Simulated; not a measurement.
Consider the ligand exchange at the Si–O bond: `[NH2][Sc]([O][SiH3])[O][SiH3]` + `NC[SeH]` → `NC[Se][SiH3]` + `[NH2][Sc]([OH])[O][SiH3]`.

Computed with an electronic-structure code on PBE0-D4/def2-TZVP structures; ΔE is electronic, products minus reactants. CBS: MP2 limit from def2 TZ/QZ plus the TZ coupled-cluster correction, frozen cores. DFT in def2-TZVPP. B3LYP here is the variant with VWN-RPA as its local correlation; programs differ in this. For Sc, Se outer-core shells are correlated without core-valence functions, which leaves a few kJ/mol of doubt a bond. Scalar relativity is left out up to krypton. Each species was taken in one conformer, which may not be the lowest.

(1) Is it downhill or uphill in electronic energy at CCSD(T)/CBS, and by how much? (Estimate.)

(2) What do these levels give: PBE-D4, r2SCAN-D4, CAM-B3LYP-D4, B3LYP, r2SCAN0, CAM-B3LYP, LC-ωPBE, HF/def2-SVP, MP2/def2-SVP, CCSD/def2-SVP, CCSD(T)/def2-SVP, HF/CBS(def2)? (Best estimate.)

Largest T1 diagnostic among the species: 0.015.

## Answers

(1) The calculation gave: Uphill: ΔE = +10.1 kcal/mol.

(2) The calculation gave: PBE-D4 6.3, r2SCAN-D4 9.2, CAM-B3LYP-D4 11.6, B3LYP 12.0, r2SCAN0 9.6, CAM-B3LYP 12.4, LC-ωPBE 9.1, HF/def2-SVP 14.5, MP2/def2-SVP 10.2, CCSD/def2-SVP 11.5, CCSD(T)/def2-SVP 11.0, HF/CBS(def2) 17.2 kcal/mol.

In def2-TZVPP, CCSD(T) changes the Hartree–Fock value by −5.5 kcal/mol (the triples alone add −0.9 kcal/mol) and MP2 changes it by −6.7 kcal/mol. From PBE to PBE0 (25 % exact exchange), in def2-TZVPP and without D4, ΔE moves by +0.9 kcal/mol. Leaving LDA and LC-ωPBE aside and taking each functional with its dispersion term where it has one, the values, not all of them listed here, spread over 5.7 kcal/mol, from revPBE-D4 to BHLYP-D4. LDA lies −1.3 kcal/mol from PBE without D4.

Wall-clock times of runs on species here (8 to 14 atoms): revPBE-D4/def2-TZVPP single point (4 runs), 2.3 to 6.5 s each on 2 to 4 threads, plus one NVIDIA H100 GPU for 2 of the runs; PBE0-D4/def2-TZVP vibrational analysis (4 runs), 63 s to 2.8 min each on 2 to 4 threads, plus one NVIDIA H100 GPU for 2 of the runs. They ran on various AMD EPYC and Arm Neoverse processors. The hosts and some GPUs were shared, so the times are rough. The program was a development build.
